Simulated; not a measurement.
**Nudged elastic band run: Cl$_{3}$Ge$_{2}$H$_{5}$O**

input.yaml

```yaml
crystal:
  periodic: [false, false, false]
  atoms:
    - { symbol: Ge, position_ang: [-0.16144, -0.298817, 0.394429] }
    - { symbol: Ge, position_ang: [0.084876, -0.298872, 2.828695] }
    - { symbol: H, position_ang: [-0.59171, -1.60992, 3.300481] }
    - { symbol: H, position_ang: [1.587891, -0.295311, 3.164779] }
    - { symbol: H, position_ang: [-0.653895, 0.934095, 3.390323] }
    - { symbol: Cl, position_ang: [1.582733, -1.018703, -0.701255] }
    - { symbol: Cl, position_ang: [-0.573143, 1.714032, -0.458986] }
    - { symbol: O, position_ang: [-1.560629, -1.32193, -0.036962] }
    - { symbol: H, position_ang: [-1.660279, -1.409069, -1.0057] }
    - { symbol: Cl, position_ang: [1.986682, 2.706426, 1.791028] }
    - { symbol: H, position_ang: [1.056215, 2.629669, 0.868468] }
basis:
  gaussian: { orbitals: def2-SVP }
hamiltonian:
  xc: pbe
neb:
  order_check: false
  images: 7
  f_tol: 0.05
  max_iterations: 60
  final_atoms:
    - { symbol: Ge, position_ang: [0.41231649, -0.02568184, -0.96755211] }
    - { symbol: Ge, position_ang: [-0.08306764, 0.48262781, 3.5564139] }
    - { symbol: H, position_ang: [-1.0702294, 0.22737113, 2.37702923] }
    - { symbol: H, position_ang: [1.13763448, -0.45346073, 3.40209395] }
    - { symbol: H, position_ang: [-0.83605266, 0.17547547, 4.87334796] }
    - { symbol: Cl, position_ang: [1.47851797, -1.14538283, -2.45039656] }
    - { symbol: Cl, position_ang: [-1.05066091, 1.2351592, -1.92886816] }
    - { symbol: O, position_ang: [-0.34063915, -1.21191018, 0.10685345] }
    - { symbol: H, position_ang: [-0.67050871, -0.7749323, 0.92350831] }
    - { symbol: Cl, position_ang: [1.76797403, 1.25730465, 0.13322104] }
    - { symbol: H, position_ang: [0.3520165, 1.96502963, 3.509649] }
  initial_path:
    images:
      - { positions_ang: [[-0.16144, -0.298817, 0.394429], [0.084876, -0.298872, 2.828695], [-0.59171, -1.60992, 3.300481], [1.587891, -0.295311, 3.164779], [-0.653895, 0.934095, 3.390323], [1.582733, -1.018703, -0.701255], [-0.573143, 1.714032, -0.458986], [-1.560629, -1.32193, -0.036962], [-1.660279, -1.409069, -1.0057], [1.986682, 2.706426, 1.791028], [1.056215, 2.629669, 0.868468]] }
      - { positions_ang: [[-0.13710198, -0.20500851, 0.29568709], [0.0831113, -0.24749849, 2.80665718], [-0.7666333, -1.34601799, 3.30085047], [1.48351628, -0.50094707, 3.15848524], [-0.3817565, 1.02461993, 3.37454969], [1.68416259, -0.73425663, -0.73740634], [-0.7143745, 1.76842276, -0.48717101], [-1.40390951, -1.32333422, -0.18617193], [-1.58271762, -1.51665205, -0.72153615], [1.81649714, 2.53351163, 1.55471863], [1.01650711, 2.27876062, 1.17663713]] }
      - { positions_ang: [[-0.11276397, -0.11120001, 0.19694518], [0.0813466, -0.19612499, 2.78461937], [-0.9415566, -1.08211597, 3.30121994], [1.37914156, -0.70658314, 3.15219148], [-0.109618, 1.11514486, 3.35877638], [1.78559218, -0.44981025, -0.77355769], [-0.855606, 1.82281353, -0.51535602], [-1.24719003, -1.32473843, -0.33538187], [-1.50515625, -1.62423509, -0.43737229], [1.64631229, 2.36059726, 1.31840925], [0.97679922, 1.92785224, 1.48480626]] }
      - { positions_ang: [[-0.08842595, -0.01739152, 0.09820327], [0.07958191, -0.14475148, 2.76258155], [-1.11647991, -0.81821396, 3.30158941], [1.27476684, -0.91221922, 3.14589771], [0.1625205, 1.2056698, 3.34300308], [1.88702177, -0.16536388, -0.80970903], [-0.99683751, 1.87720429, -0.54354103], [-1.09047054, -1.32614265, -0.4845918], [-1.42759487, -1.73181814, -0.15320844], [1.47612743, 2.18768289, 1.08209988], [0.93709133, 1.57694386, 1.79297539]] }
      - { positions_ang: [[-0.06408794, 0.07641698, -0.00053864], [0.07781721, -0.09337797, 2.74054374], [-1.29140321, -0.55431194, 3.30195888], [1.17039213, -1.11785529, 3.13960395], [0.43465899, 1.29619473, 3.32722977], [1.98845136, 0.11908249, -0.84586037], [-1.13806901, 1.93159506, -0.57172603], [-0.93375106, -1.32754686, -0.63380173], [-1.35003349, -1.83940119, 0.13095541], [1.30594258, 2.01476851, 0.84579051], [0.89738344, 1.22603548, 2.10114452]] }
      - { positions_ang: [[0.05501317, 0.05089227, -0.24229201], [0.037596, 0.05062347, 2.94451128], [-1.23610976, -0.35889118, 3.07072647], [1.16220272, -0.95175665, 3.20522645], [0.11698108, 1.01601491, 3.71375931], [1.86096802, -0.19703384, -1.24699442], [-1.11621699, 1.75748609, -0.91101157], [-0.78547308, -1.29863769, -0.44863794], [-1.1801523, -1.57328397, 0.32909364], [1.42145044, 1.82540255, 0.66764814], [0.7610417, 1.41078402, 2.45327064]] }
      - { positions_ang: [[0.17411428, 0.02536757, -0.48404537], [-0.00262522, 0.19462492, 3.14847882], [-1.1808163, -0.16347041, 2.83949406], [1.15401331, -0.78565801, 3.27084895], [-0.20069683, 0.7358351, 4.10028886], [1.73348467, -0.51315017, -1.64812847], [-1.09436496, 1.58337713, -1.2502971], [-0.6371951, -1.26972852, -0.26347414], [-1.0102711, -1.30716674, 0.52723186], [1.5369583, 1.63603658, 0.48950577], [0.62469997, 1.59553256, 2.80539676]] }
      - { positions_ang: [[0.29321538, -0.00015714, -0.72579874], [-0.04284643, 0.33862637, 3.35244636], [-1.12552285, 0.03195036, 2.60826164], [1.1458239, -0.61955937, 3.33647145], [-0.51837475, 0.45565528, 4.48681841], [1.60600132, -0.8292665, -2.04926252], [-1.07251294, 1.40926816, -1.58958263], [-0.48891713, -1.24081935, -0.07831035], [-0.84038991, -1.04104952, 0.72537008], [1.65246616, 1.44667062, 0.31136341], [0.48835824, 1.78028109, 3.15752288]] }
      - { positions_ang: [[0.41231649, -0.02568184, -0.96755211], [-0.08306764, 0.48262781, 3.5564139], [-1.0702294, 0.22737113, 2.37702923], [1.13763448, -0.45346073, 3.40209395], [-0.83605266, 0.17547547, 4.87334796], [1.47851797, -1.14538283, -2.45039656], [-1.05066091, 1.2351592, -1.92886816], [-0.34063915, -1.21191018, 0.10685345], [-0.67050871, -0.7749323, 0.92350831], [1.76797403, 1.25730465, 0.13322104], [0.3520165, 1.96502963, 3.509649]] }
```

Command:

```bash
$ dft run input.yaml --threads 4 --pin off --max-ram 5120MiB --backend cpu --events-out ev --progress --plain --runs-dir out
```

Output, in part (warnings, iteration lines, the closing report on the highest movable image, with atoms numbered from 0):

```
NEB end point (image 0): max|allowed force component| = 1.628e-2 eV/Å (the criterion of neb.relax_end_points is 1.000e-2)
NEB end point (image 8): max|allowed force component| = 2.269e-2 eV/Å (the criterion of neb.relax_end_points is 1.000e-2)
NEB iter   1: max|band force component| = 2.516e2 eV/Å  barrier→ = 55.9511 eV  barrier← = 56.0895 eV  Δτ_max = 0.2000 Å  (273 SCF iters)
NEB iter   2: max|band force component| = 2.500e1 eV/Å  barrier→ = 5.2470 eV  barrier← = 5.3854 eV  Δτ_max = 0.2000 Å  (225 SCF iters)
NEB iter   3: max|band force component| = 2.047e1 eV/Å  barrier→ = 3.5234 eV  barrier← = 3.6618 eV  Δτ_max = 0.2000 Å  (220 SCF iters)
NEB iter   4: max|band force component| = 7.627e0 eV/Å  barrier→ = 1.5938 eV  barrier← = 1.7322 eV  Δτ_max = 0.2000 Å  (218 SCF iters)
NEB iter   5: max|band force component| = 4.114e0 eV/Å  barrier→ = 1.5068 eV  barrier← = 1.6452 eV  Δτ_max = 0.2000 Å  (213 SCF iters)
NEB iter   6: max|band force component| = 1.310e1 eV/Å  barrier→ = 2.8183 eV  barrier← = 2.9567 eV  Δτ_max = 0.1007 Å  (198 SCF iters)
NEB iter   7: max|band force component| = 1.340e0 eV/Å  barrier→ = 1.3731 eV  barrier← = 1.5115 eV  Δτ_max = 0.1979 Å  (193 SCF iters)
NEB iter   8: max|band force component| = 7.634e-1 eV/Å  barrier→ = 1.2348 eV  barrier← = 1.3732 eV  Δτ_max = 0.2000 Å  (200 SCF iters)
NEB iter   9: max|band force component| = 1.858e0 eV/Å  barrier→ = 1.1449 eV  barrier← = 1.2833 eV  Δτ_max = 0.1002 Å  (200 SCF iters)
NEB iter  10: max|band force component| = 5.644e-1 eV/Å  barrier→ = 1.0911 eV  barrier← = 1.2295 eV  CI = image 4  Δτ_max = 0.2000 Å  (192 SCF iters)
NEB iter  11: max|band force component| = 9.039e-1 eV/Å  barrier→ = 1.2284 eV  barrier← = 1.3668 eV  CI = image 4  Δτ_max = 0.1016 Å  (195 SCF iters)
NEB iter  12: max|band force component| = 9.011e-1 eV/Å  barrier→ = 1.4847 eV  barrier← = 1.6231 eV  CI = image 4  Δτ_max = 0.1023 Å  (196 SCF iters)
NEB iter  13: max|band force component| = 1.051e0 eV/Å  barrier→ = 1.7250 eV  barrier← = 1.8634 eV  CI = image 4  Δτ_max = 0.0999 Å  (192 SCF iters)
NEB iter  14: max|band force component| = 8.286e-1 eV/Å  barrier→ = 1.8596 eV  barrier← = 1.9980 eV  CI = image 4  Δτ_max = 0.1022 Å  (195 SCF iters)
NEB iter  15: max|band force component| = 5.427e-1 eV/Å  barrier→ = 1.9431 eV  barrier← = 2.0815 eV  CI = image 4  Δτ_max = 0.2000 Å  (197 SCF iters)
NEB iter  16: max|band force component| = 3.462e-1 eV/Å  barrier→ = 1.9913 eV  barrier← = 2.1297 eV  CI = image 4  Δτ_max = 0.1966 Å  (198 SCF iters)
NEB iter  17: max|band force component| = 3.591e-1 eV/Å  barrier→ = 1.9737 eV  barrier← = 2.1121 eV  CI = image 4  Δτ_max = 0.0999 Å  (191 SCF iters)
NEB iter  18: max|band force component| = 3.470e-1 eV/Å  barrier→ = 1.9700 eV  barrier← = 2.1085 eV  CI = image 4  Δτ_max = 0.0998 Å  (191 SCF iters)
NEB iter  19: max|band force component| = 2.522e-1 eV/Å  barrier→ = 1.9665 eV  barrier← = 2.1049 eV  CI = image 4  Δτ_max = 0.1009 Å  (188 SCF iters)
NEB iter  20: max|band force component| = 2.551e-1 eV/Å  barrier→ = 1.9610 eV  barrier← = 2.0994 eV  CI = image 4  Δτ_max = 0.0994 Å  (197 SCF iters)
NEB iter  21: max|band force component| = 2.029e-1 eV/Å  barrier→ = 1.9570 eV  barrier← = 2.0954 eV  CI = image 4  Δτ_max = 0.0994 Å  (184 SCF iters)
NEB iter  22: max|band force component| = 1.708e-1 eV/Å  barrier→ = 1.9542 eV  barrier← = 2.0926 eV  CI = image 4  Δτ_max = 0.0993 Å  (190 SCF iters)
NEB iter  23: max|band force component| = 1.198e-1 eV/Å  barrier→ = 1.9520 eV  barrier← = 2.0904 eV  CI = image 4  Δτ_max = 0.0993 Å  (189 SCF iters)
NEB iter  24: max|band force component| = 1.179e-1 eV/Å  barrier→ = 1.9500 eV  barrier← = 2.0884 eV  CI = image 4  Δτ_max = 0.0498 Å  (183 SCF iters)
NEB iter  25: max|band force component| = 1.023e-1 eV/Å  barrier→ = 1.9483 eV  barrier← = 2.0867 eV  CI = image 4  Δτ_max = 0.0498 Å  (178 SCF iters)
NEB iter  26: max|band force component| = 1.024e-1 eV/Å  barrier→ = 1.9469 eV  barrier← = 2.0853 eV  CI = image 4  Δτ_max = 0.0498 Å  (185 SCF iters)
NEB iter  27: max|band force component| = 9.061e-2 eV/Å  barrier→ = 1.9456 eV  barrier← = 2.0840 eV  CI = image 4  Δτ_max = 0.0502 Å  (185 SCF iters)
NEB iter  28: max|band force component| = 8.326e-2 eV/Å  barrier→ = 1.9446 eV  barrier← = 2.0830 eV  CI = image 4  Δτ_max = 0.0497 Å  (191 SCF iters)
NEB iter  29: max|band force component| = 8.189e-2 eV/Å  barrier→ = 1.9437 eV  barrier← = 2.0822 eV  CI = image 4  Δτ_max = 0.0497 Å  (189 SCF iters)
NEB iter  30: max|band force component| = 8.448e-2 eV/Å  barrier→ = 1.9430 eV  barrier← = 2.0814 eV  CI = image 4  Δτ_max = 0.0250 Å  (191 SCF iters)
NEB iter  31: max|band force component| = 8.654e-2 eV/Å  barrier→ = 1.9423 eV  barrier← = 2.0807 eV  CI = image 4  Δτ_max = 0.0125 Å  (186 SCF iters)
NEB iter  32: max|band force component| = 8.149e-2 eV/Å  barrier→ = 1.9419 eV  barrier← = 2.0803 eV  CI = image 4  Δτ_max = 0.0125 Å  (182 SCF iters)
NEB iter  33: max|band force component| = 8.694e-2 eV/Å  barrier→ = 1.9416 eV  barrier← = 2.0800 eV  CI = image 4  Δτ_max = 0.0125 Å  (180 SCF iters)
NEB iter  34: max|band force component| = 9.415e-2 eV/Å  barrier→ = 1.9412 eV  barrier← = 2.0796 eV  CI = image 4  Δτ_max = 0.0250 Å  (181 SCF iters)
NEB iter  35: max|band force component| = 1.077e-1 eV/Å  barrier→ = 1.9405 eV  barrier← = 2.0789 eV  CI = image 4  Δτ_max = 0.0500 Å  (178 SCF iters)
NEB iter  36: max|band force component| = 1.244e-1 eV/Å  barrier→ = 1.9395 eV  barrier← = 2.0779 eV  CI = image 4  Δτ_max = 0.0497 Å  (186 SCF iters)
NEB iter  37: max|band force component| = 1.230e-1 eV/Å  barrier→ = 1.9386 eV  barrier← = 2.0770 eV  CI = image 4  Δτ_max = 0.0497 Å  (182 SCF iters)
NEB iter  38: max|band force component| = 1.086e-1 eV/Å  barrier→ = 1.9378 eV  barrier← = 2.0762 eV  CI = image 4  Δτ_max = 0.0498 Å  (183 SCF iters)
NEB iter  39: max|band force component| = 8.631e-2 eV/Å  barrier→ = 1.9370 eV  barrier← = 2.0754 eV  CI = image 4  Δτ_max = 0.0498 Å  (182 SCF iters)
NEB iter  40: max|band force component| = 6.815e-2 eV/Å  barrier→ = 1.9363 eV  barrier← = 2.0747 eV  CI = image 4  Δτ_max = 0.0498 Å  (184 SCF iters)
NEB iter  41: max|band force component| = 5.858e-2 eV/Å  barrier→ = 1.9358 eV  barrier← = 2.0742 eV  CI = image 4  Δτ_max = 0.0498 Å  (179 SCF iters)
NEB iter  42: max|band force component| = 4.161e-2 eV/Å  barrier→ = 1.9351 eV  barrier← = 2.0735 eV  CI = image 4  Δτ_max = 0.0000 Å  (387 SCF iters)
Total energy: -152672.01351959 eV, -5610.5930120374 hartree
Atom 0 at     0.142773     0.361301     0.135919 Å, force    -0.004717    -0.012283     0.001870 eV/Å
Atom 1 at     0.254404    -0.178694     2.860428 Å, force     0.003866     0.001922     0.001589 eV/Å
Atom 2 at    -1.225175    -0.237455     3.294074 Å, force    -0.000152    -0.000277     0.002721 eV/Å
Atom 3 at     0.880742    -1.566605     2.618631 Å, force    -0.000785    -0.001982    -0.001140 eV/Å
Atom 4 at     1.105414     0.625379     3.884310 Å, force     0.001884    -0.002316    -0.002213 eV/Å
Atom 5 at     2.083095    -0.208114    -0.623741 Å, force     0.006023    -0.000217     0.000682 eV/Å
Atom 6 at    -1.133656     1.286450    -1.385360 Å, force     0.002247    -0.000112    -0.007153 eV/Å
Atom 7 at    -0.811493    -1.163299     0.369358 Å, force    -0.000530     0.017846     0.001449 eV/Å
Atom 8 at    -1.557127    -1.159203    -0.266530 Å, force    -0.002147    -0.002734    -0.001256 eV/Å
Atom 9 at     0.851455     2.701261     0.920360 Å, force    -0.010750    -0.006141     0.004617 eV/Å
Atom 10 at     0.506870     1.270579     1.727850 Å, force     0.005060     0.006296    -0.001166 eV/Å
Dipole moment:    -0.273525    -0.339178     0.334631 e Å
```

It converged. Neighbouring images differ by up to 1.9 eV, so the band resolves the path poorly. A vibrational analysis at the climbing image gives one clearly imaginary mode, 893i cm⁻¹: a first-order saddle point. The orbitals stay closed-shell, which can raise the energy where a bond breaks towards radicals; this wasn't checked here.

Final band (atoms are numbered from 1 in the order of the input):

| image | path coordinate (Å) | energy (kcal/mol) | Ge1–Ge2 (Å) | Cl10–H11 (Å) | Ge1–Cl10 (Å) |
| --- | --- | --- | --- | --- | --- |
| 0 | 0.00 | 0.0 | 2.45 | 1.31 | 3.95 |
| 1 | 1.85 | 0.7 | 2.44 | 1.31 | 3.98 |
| 2 | 3.71 | 0.7 | 2.44 | 1.31 | 4.21 |
| 3 | 5.56 | 8.4 | 2.45 | 1.30 | 3.61 |
| 4 | 7.41 | 44.6 | 2.78 | 1.68 | 2.57 |
| 5 | 9.39 | 1.4 | 3.89 | 2.59 | 2.16 |
| 6 | 11.38 | -2.8 | 4.58 | 3.26 | 2.16 |
| 7 | 13.38 | -3.0 | 4.63 | 3.37 | 2.16 |
| 8 | 15.37 | -3.2 | 4.58 | 3.73 | 2.17 |

Run time: 5.3 min on 4 threads of Intel(R) Xeon(R) 6975P-C (Granite Rapids), on a shared host, peak memory 0.31 GiB.
